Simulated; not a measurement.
Results of a calculation; reference values are marked as such.
Es2+, configuration [Rn] 5f10.75 6f0.25 (fractional occupations, a model configuration). Level of theory: Dirac Kohn-Sham, OLYP, spin-unpolarised, spherical densities, point nucleus; open shells are shared between the two j in proportion to 2j + 1 (a radial shooting solver on a logarithmic mesh with Libxc functionals).

Unscreened Slater integrals over Kohn-Sham orbitals (eV). Large and small components are both included.

| integral | value |
|---|---|
| F0(6f7/2,6f7/2) | 3.7571 |
| F2(6f7/2,6f7/2) | 2.0236 |
| F4(6f7/2,6f7/2) | 1.3359 |
| F6(6f7/2,6f7/2) | 0.98246 |
| F0(6f7/2,6f5/2) | 3.7734 |
| F2(6f7/2,6f5/2) | 2.0324 |
| F4(6f7/2,6f5/2) | 1.3411 |
| G2(6f7/2,6f5/2) | 2.0321 |
| G4(6f7/2,6f5/2) | 1.3410 |
| G6(6f7/2,6f5/2) | 0.98594 |
| F0(6f7/2,5f7/2) | 4.8589 |
| F2(6f7/2,5f7/2) | 0.43006 |
| F4(6f7/2,5f7/2) | 0.13943 |
| F6(6f7/2,5f7/2) | 0.081668 |
| G0(6f7/2,5f7/2) | 0.11672 |
| G2(6f7/2,5f7/2) | 0.11502 |
| G4(6f7/2,5f7/2) | 0.084868 |
| G6(6f7/2,5f7/2) | 0.064849 |
| F0(6f7/2,5f5/2) | 4.8635 |
| F2(6f7/2,5f5/2) | 0.41121 |
| F4(6f7/2,5f5/2) | 0.13270 |
| G2(6f7/2,5f5/2) | 0.11328 |
| G4(6f7/2,5f5/2) | 0.083076 |
| G6(6f7/2,5f5/2) | 0.063417 |
| F0(6f5/2,6f5/2) | 3.7900 |
| F2(6f5/2,6f5/2) | 2.0417 |
| F4(6f5/2,6f5/2) | 1.3467 |
| F0(6f5/2,5f7/2) | 4.8864 |
| F2(6f5/2,5f7/2) | 0.42680 |
| F4(6f5/2,5f7/2) | 0.13314 |
| G2(6f5/2,5f7/2) | 0.10222 |
| G4(6f5/2,5f7/2) | 0.076095 |
| G6(6f5/2,5f7/2) | 0.058290 |
| F0(6f5/2,5f5/2) | 4.8905 |
| F2(6f5/2,5f5/2) | 0.40685 |
| F4(6f5/2,5f5/2) | 0.12568 |
| G0(6f5/2,5f5/2) | 0.10033 |
| G2(6f5/2,5f5/2) | 0.099599 |
| G4(6f5/2,5f5/2) | 0.073792 |
| F0(5f7/2,5f7/2) | 21.749 |
| F2(5f7/2,5f7/2) | 10.650 |
| F4(5f7/2,5f7/2) | 6.9114 |
| F6(5f7/2,5f7/2) | 5.0605 |
| F0(5f7/2,5f5/2) | 22.102 |
| F2(5f7/2,5f5/2) | 10.838 |
| F4(5f7/2,5f5/2) | 7.0402 |
| G2(5f7/2,5f5/2) | 10.820 |
| G4(5f7/2,5f5/2) | 7.0310 |
| G6(5f7/2,5f5/2) | 5.1512 |
| F0(5f5/2,5f5/2) | 22.471 |
| F2(5f5/2,5f5/2) | 11.045 |
| F4(5f5/2,5f5/2) | 7.1842 |

Cost: the calculation behind this took 0.27 s of wall time on one thread (processor not recorded).
